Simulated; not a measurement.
All-electron atom: neutral barium in [Xe] 6s2. All-electron calculation, scalar-relativistic Kohn-Sham, AM05, spin-polarised, spherical densities, point nucleus. Program: a radial shooting solver on a logarithmic mesh with Libxc functionals.

Local quantities along the radius. ELF = 1/(1 + alpha^2) is the electron localisation function; alpha = (tau - tau_W)/tau_unif compares the Pauli kinetic energy density with that of the uniform gas (summed over spins); r v_xc is r times the local exchange-correlation potential of spin up (hartree bohr); -r V(r) is the screened charge that the Kohn-Sham potential of spin up presents (atomic units). tau is taken from the large components.

r (bohr),ELF,alpha,r v_xc,-r V(r)
0.002642,0.999,0.02772,-0.1374,55.22
0.003609,0.999,0.03200,-0.1768,54.92
0.004931,0.998,0.03949,-0.2250,54.53
0.006736,0.997,0.05307,-0.2819,54.00
0.00913,0.994,0.07865,-0.3433,53.31
0.01247,0.982,0.1350,-0.4075,52.38
0.01704,0.931,0.2720,-0.4638,51.17
0.02309,0.730,0.6076,-0.5015,49.67
0.03155,0.393,1.242,-0.5282,47.74
0.0431,0.350,1.363,-0.6049,45.37
0.05841,0.604,0.8098,-0.7304,42.58
0.0798,0.749,0.5784,-0.8506,39.19
0.109,0.556,0.8941,-0.8939,35.28
0.1489,0.330,1.424,-0.9331,30.95
0.2019,0.615,0.7916,-1.095,26.48
0.2758,0.752,0.5745,-1.190,21.89
0.3767,0.310,1.493,-1.028,17.48
0.5106,0.383,1.268,-1.096,13.53
0.6975,0.767,0.5516,-1.263,9.834
0.9529,0.487,1.027,-1.144,6.803
1.291,0.307,1.502,-1.004,4.622
1.764,0.736,0.5984,-1.056,3.120
2.41,0.555,0.8953,-0.9003,2.009
3.293,0.128,2.606,-0.6818,1.257
4.463,0.617,0.7884,-0.7351,0.9765
6.097,0.993,0.08411,-0.6343,0.6952
8.329,1.000,0.009206,-0.4269,0.4345
11.29,1.000,0.0008677,-0.2651,0.2656
15.42,1.000,0.00004412,-0.1451,0.1451

On this mesh the ELF has minima near r = 0.037, 0.15, 0.44, 1.1, 3.3 bohr, which separate the shells, and maxima near 0.0010 (1.00), 0.080 (0.75), 0.28 (0.75), 0.70 (0.77), 2.1 (0.75).

Cost: the calculation behind this took 0.25 s on one thread of Arm Neoverse V2. The host was shared with other jobs.
